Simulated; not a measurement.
Cost and result up the ladder for W(C2H4)(CO)5 (C₇H₄O₅W) (17 atoms). Total charge 0; singlet. Geometry: r2SCAN-D4/def2-SVP.

```
atom   x (Å)   y (Å)   z (Å)
  W1  -0.236  -0.328   0.356
  C2   0.562   1.652  -0.840
  C3   1.025   0.552  -1.547
  H4  -0.325   2.195  -1.178
  H5   1.223   2.190  -0.154
  H6   2.057   0.210  -1.427
  H7   0.509   0.215  -2.451
  C8  -1.122  -1.558   1.688
  O9  -1.628  -2.262   2.450
 C10   1.503  -0.303   1.464
 O11   2.476  -0.287   2.081
 C12  -1.935  -0.296  -0.815
 O13  -2.882  -0.277  -1.470
 C14   0.407  -2.036  -0.620
 O15   0.753  -2.999  -1.144
 C16  -0.980   1.240   1.482
 O17  -1.405   2.094   2.124
```

The program on 2 threads of AMD EPYC 7R13 on a shared host and a share (18 GiB) of an NVIDIA H100 80GB HBM3. Times are rough, and most runs start from the orbitals of an earlier one. CAM-B3LYP-D4/def2-TZVP serves as the yardstick here, not as an exact answer. Differences are given only for rows in sets of like size (and for xTB, whose basis is part of the method), since another set adds its own error. Binding counts from free atoms at the same level (W quintet, C triplet, H doublet, O triplet; other spins of the atoms weren't run), without zero-point energy or a counterpoise term.

In the def2 sets W takes a core potential; there is no spin–orbit coupling. Correlated methods freeze 12 core orbitals; core or outer-core shells of W are correlated, in sets that lack core-valence functions. The rows differ in basis, and correlated rows in double-zeta sets carry the largest basis error. Single mean-field runs in def2-TZVP are fitted with def2-universal-jkfit.

Correlated methods converge slowly with the basis, most of all in double-zeta sets.

| level | functions | wall time |
| --- | --- | --- |
| CAM-B3LYP-D4/def2-TZVP | 436 | 3.6 s |
| MP2/def2-TZVP | 436 | 3.7 s |
| HF/def2-TZVP (with forces) | 436 | 3.9 s |
| CCSD(T)/def2-SVP | 220 | 8.5 s |

Problem. Estimate what each level gives for the binding energy per atom (eV).

Solution. 
| level | binding energy per atom (eV) | difference from CAM-B3LYP-D4/def2-TZVP (eV) | remarks |
| --- | --- | --- | --- |
| CAM-B3LYP-D4/def2-TZVP | 5.36 | 0.00 | – |
| MP2/def2-TZVP | 5.59 | 0.23 | test for broken spin undecided |
| HF/def2-TZVP (with forces) | 3.52 | -1.83 | – |
| CCSD(T)/def2-SVP | 5.17 | – | test for broken spin undecided |
